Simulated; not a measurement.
A set of 12 reactions (group exchange), with CCSD(T)/CBS values in kJ/mol:

```
                                                                     reaction      ΔE
      `[TeH]C1[O][AlH][SiH2]1` + `B1CS1` → `[TeH]B1CS1` + `C1[O][AlH][SiH2]1`   -81.5
             `[CH3][SbH][CH2]S` + `CCCCC(C)C` → `CCCCCC(C)C` + `S[CH2][SbH2]`    31.1
        `C[CH2][AlH][SeH]` + `C1[SiH2]S1` → `[SeH][SiH]1CS1` + `C[CH2][AlH2]`    69.8
`[OH][GeH]([OH])[O][SiH3]` + `C=CCCC` → `C=CCC[SiH3]` + `C[O][GeH]([OH])[OH]`   169.2
                             `C[S][GeH2][OH]` + CH₄ → `C[S][GeH2][CH3]` + H₂O    38.9
              `C=N[SiH2][GeH3]` + `CC(=N)F` → `C=N[SiH2]F` + `C[C](=N)[GeH3]`  -146.4
                                `C=NB(F)[SiH3]` + CH₄ → `C=NB(C)[SiH3]` + H–F   108.3
      `C=[N][Al]([NH2])[OH]` + `[SiH3]Cl` → `[NH2][Al]([OH])[SiH2]Cl` + `C=N`    49.6
       `C[CH2][Al]([SH])[O]C` + `C#COC=O` → `C[CH2][AlH][SH]` + `C#COC(=O)OC`   126.3
               `C[SiH2]C(O)F` + `[F][AlH][F]` → `C[SiH2][Al]([F])[F]` + `OCF`   -31.1
                               `CO[SiH](I)OC` + `C#C` → `C#C[SiH](OC)OC` + HI    58.2
`C[SiH2][AlH][SnH3]` + `C#CC(O)Cl` → `C#C[CH](Cl)[SnH3]` + `C[SiH2][AlH][OH]`  -153.1
```

Isolated molecules relaxed with PBE0-D4/def2-TZVP; ΔE leaves out vibrations. CCSD(T)/CBS adds triple-zeta CCSD(T) − MP2 to the extrapolated MP2 energy (def2 sets, frozen cores). This one scheme is used for every species. Functionals use def2-TZVPP. def2 core potentials past Kr. For Ge, I, Sb, Se, Sn, Te outer-core shells are correlated without core-valence functions, which leaves a few kJ/mol of doubt a bond. Scalar relativity is left out up to krypton. One conformer a species, not always the lowest.

(1) Give the mean, mean absolute and largest difference (level minus CCSD(T)/CBS, kJ/mol) for: PBE0-D4, ωB97M-V, B2PLYP, PBE, r2SCAN, PBE0, HF/def2-TZVPP, SCS-MP2/def2-TZVPP, CCSD/def2-TZVPP, CCSD(T)/def2-TZVPP, MP2/def2-QZVPP, HF/CBS(def2), MP2/CBS(def2), CCSD/CBS(def2). (An estimate is asked.)

The largest T1 diagnostic in the set is 0.016, for `B1CS1` (customary mark 0.02).

CCSD(T)/CBS is a level of theory with its own doubt, and the functionals carry their triple-zeta basis error, so these figures describe this set and don't rank the functionals.

## Answers

(1) The program gave:
| level | mean | mean absolute | largest |
| --- | --- | --- | --- |
| PBE0-D4 | -1.1 | 9.7 | 28.3 |
| ωB97M-V | 1.6 | 6.0 | 12.5 |
| B2PLYP | 2.1 | 4.7 | 12.9 |
| PBE | -0.4 | 12.0 | 33.4 |
| r2SCAN | 2.1 | 7.3 | 21.2 |
| PBE0 | -0.6 | 10.6 | 28.8 |
| HF/def2-TZVPP | 4.7 | 12.2 | 35.1 |
| SCS-MP2/def2-TZVPP | 0.4 | 5.7 | 10.9 |
| CCSD/def2-TZVPP | -0.5 | 4.3 | -10.9 |
| CCSD(T)/def2-TZVPP | -0.9 | 3.5 | -10.3 |
| MP2/def2-QZVPP | 0.3 | 5.3 | -14.6 |
| HF/CBS(def2) | 5.0 | 11.7 | 34.9 |
| MP2/CBS(def2) | 0.6 | 6.1 | -15.1 |
| CCSD/CBS(def2) | 0.4 | 1.4 | 3.7 |

Wall-clock times of runs on species here (2 to 26 atoms): PBE0-D4/def2-TZVPP single point (47 runs), 0.15 to 15 s each on 2 to 6 threads, plus one NVIDIA H100 GPU for 5 of the runs; B97M-V/def2-TZVPP single point (28 runs), 0.45 to 46 s each on 2 to 6 threads, plus one NVIDIA H100 GPU for 2 of the runs; wB97M-V/def2-TZVPP single point (47 runs), 0.55 to 35 s each on 2 to 6 threads, plus one NVIDIA H100 GPU for 5 of the runs; MP2/def2-QZVPP single point (37 runs), 4.3 to 55 s each on 2 to 6 threads, plus one NVIDIA H100 GPU for 7 of the runs; CCSD(T)/def2-TZVPP single point (47 runs), 0.25 s to 14 min each on 2 to 6 threads, plus one NVIDIA H100 GPU for 8 of the runs; PBE0-D4/def2-TZVP vibrational analysis (24 runs), 0.8 s to 6.4 min each on 2 to 4 threads. They ran on various AMD EPYC, Arm Neoverse and Intel Xeon processors (where recorded). Some hosts and some GPUs were shared with other jobs. The program was a development build.
